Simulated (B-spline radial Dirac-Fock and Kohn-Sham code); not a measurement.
Calculated with a radial atomic solver, using Dirac-Fock ΔSCF + Breit + QED. Correlation energy is missing from these numbers.

**Question.** Identify the element and charge state from the binding energies below (tabulated ground configuration; the least bound level is included).

| level | binding energy (eV) |
| --- | --- |
| K | 99982.0 |
| L1 | 24522.1 |
| L2,3 | 22556.8 |

**Answer.** Bi⁷⁷⁺: Z = 83 with 6 electrons, [He] 2s2 2p2. The hydrogen-like estimate √(E/Ry) = 85.7 for the K level lies 2.7 above Z (screening lowers it, relativity raises it); the outermost level, at 22556.8 eV, fixes the charge.

**Question.** Identify the element and charge state from the binding energies below (tabulated ground configuration; the least bound level is included).

| level | binding energy (eV) |
| --- | --- |
| 1s | 174880.1 |
| 2p1/2 | 38636.0 |
| 3s | 14510.2 |
| 3p1/2 | 14065.5 |
| 3p3/2 | 11958.0 |
| 3d3/2 | 11318.8 |
| 3d5/2 | 10933.3 |

**Answer.** Bh⁷⁹⁺: Z = 107 with 28 electrons, [Ar] 3d10. The hydrogen-like estimate √(E/Ry) = 113.4 for the K level lies 6.4 above Z (screening lowers it, relativity raises it); the outermost level, at 10933.3 eV, fixes the charge.

**Question.** Identify the element and charge state from the binding energies below (tabulated ground configuration; the least bound level is included).

| level | binding energy (eV) |
| --- | --- |
| 1s | 17335.8 |
| 2s | 3388.3 |
| 2p1/2 | 3184.1 |
| 2p3/2 | 3114.5 |
| 3s | 1275.8 |
| 3p | 1209.2 |

**Answer.** Sr²⁵⁺: Z = 38 with 13 electrons, [Ne] 3s2 3p1. The hydrogen-like estimate √(E/Ry) = 35.7 for the K level lies 2.3 below Z; the outermost level, at 1209.2 eV, fixes the charge.

**Question.** An atom or ion in its tabulated ground configuration has these computed binding energies (the last is its least bound level). Which is it?

```
level  binding energy (eV)
    K              34983.8
   L1               6954.7
   L2               6627.6
   L3               6327.5
   M2               2416.9
   M3               2346.8
 M4,5               2171.9
```

**Answer.** I³⁴⁺: Z = 53 with 19 electrons, [Ar] 3d1. The hydrogen-like estimate √(E/Ry) = 50.7 for the K level lies 2.3 below Z (screening lowers it, relativity raises it); the outermost level, at 2171.9 eV, fixes the charge.
